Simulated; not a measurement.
Neutral lawrencium inside a hard spherical wall (all orbitals vanish at R), configuration held at [Rn] 5f14 7s2 7p1 and not refilled when levels cross. Calculated with a radial shooting solver on a logarithmic mesh with Libxc functionals: scalar-relativistic Kohn-Sham, LDA (Slater exchange, Perdew-Wang correlation), spin-polarised, spherical densities, point nucleus; open shells are filled with parallel spins first (spin-orbit coupling, left out, can overturn this in heavy ions). Eigenvalues in eV for spin up, with the zero of energy where the potential of the charges vanishes at infinity; a dash marks a level that is unbound or too diffuse for the functional's potential to be trusted. A positive occupied level is held by the wall or, in an anion where self-interaction has pushed it up, behind a barrier. The pressure on the wall is -dE/dV.

\begin{tabular}{lrrrrrrrrr}
R (bohr) & E (hartree) & kinetic (hartree) & e(6p) & e(5f) & e(7s) & e(6d, empty) & e(7p) & e(6f, empty) & pressure (GPa) \\ \hline
free & -37531.1546 & 47008.562 & -32.593 & -14.438 & -6.916 & -3.271 & -2.138 & - & 0 \\
20 & -37531.1546 & 47008.562 & -32.592 & -14.437 & -6.916 & -3.270 & -2.138 & 1.100 & < 0.0001 \\
15 & -37531.1545 & 47008.563 & -32.576 & -14.421 & -6.902 & -3.256 & -2.125 & 1.709 & 0.00102 \\
8 & -37531.1289 & 47008.703 & -31.706 & -13.536 & -6.264 & -2.515 & -1.076 & 5.910 & 0.759 \\
7 & -37531.0954 & 47008.872 & -31.054 & -12.865 & -5.741 & -1.931 & -0.098 & 7.962 & 2.43 \\
6 & -37531.0100 & 47009.272 & -29.889 & -11.654 & -4.640 & -0.811 & 1.948 & 11.342 & 8.70 \\
3.5 & -37529.0294 & 47017.164 & -20.170 & -0.884 & 13.386 & 11.931 & 31.683 & 40.830 & 540 \\
3 & -37526.8104 & 47025.844 & -13.374 & 6.667 & 30.540 & 22.004 & 56.745 & 60.021 & 1740 \\
1.5 & -37434.5693 & 47343.720 & 173.46 & 143.41 & 476.18 & 271.82 & 589.11 & 390.24 & 286000 \\
\end{tabular}

Timing: 9 timed runs behind this needed 0.38 to 0.48 s of wall time each (median 0.43 s), on one thread (processor not recorded).
